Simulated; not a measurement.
Starting geometry of a relaxation: Mo2O3, start arrangement: zigzag chain, atoms in the order Mo-Mo-O-O-O.

```xyz
5

Mo    -0.4085     0.0000    -3.5538
Mo     0.6127     0.0000    -1.7769
O     -0.4085     0.0000     0.0000
O      0.6127     0.0000     1.7769
O     -0.4085     0.0000     3.5538
```
Charge 0, spin multiplicity 1.

Describe the outcome of relaxing it with PBE0-D3(BJ)/def2-TZVP with def2 ECPs, restricted.

After 30 energy evaluations the energy has fallen by 304.1 kcal/mol and the atoms rearrange to a network that is three-dimensional, 6 bonds (1 Mo with 2 neighbours, 1 Mo with 4 neighbours, 3 O with 2 neighbours). Against the start: Newly counted as bonds: Mo1–O3 (3.55 → 1.79 Å), Mo2–O4 (3.55 → 1.91 Å), Mo2–O5 (5.43 → 1.91 Å), O4–O5 (2.05 → 1.41 Å). The end point (Cs): minimum.

Final geometry:
```xyz
5

Mo     0.2161     0.1748    -1.8016
Mo    -0.2945    -0.0759     0.1808
O     -1.5066    -0.2137    -1.5338
O      0.9405    -0.6323     1.5279
O      0.6444     0.7471     1.6267
```

Another start of this set ends 73.4 kcal/mol lower at this level (three-dimensional, 5 bonds (1 Mo with 2 neighbours, 1 Mo with 3 neighbours, 1 O with 1 neighbour, 2 O with 2 neighbours); C1). The run left the plane of its flat start without a push: numerical noise or an electronic solution of lower symmetry broke it. Spin–orbit coupling is left out, which matters for heavy atoms. The multiplicity was held at 1; other spin states were not compared, and one may lie lower. Bonds are judged by distance (1.2 times the sum of covalent radii, 1.32 for bridging hydrogen, 1.5 where pieces are held stiffly; atoms across a flat four-ring of two O, N, S or halogen bridges, and doubly bridged s-block atoms, are not joined).
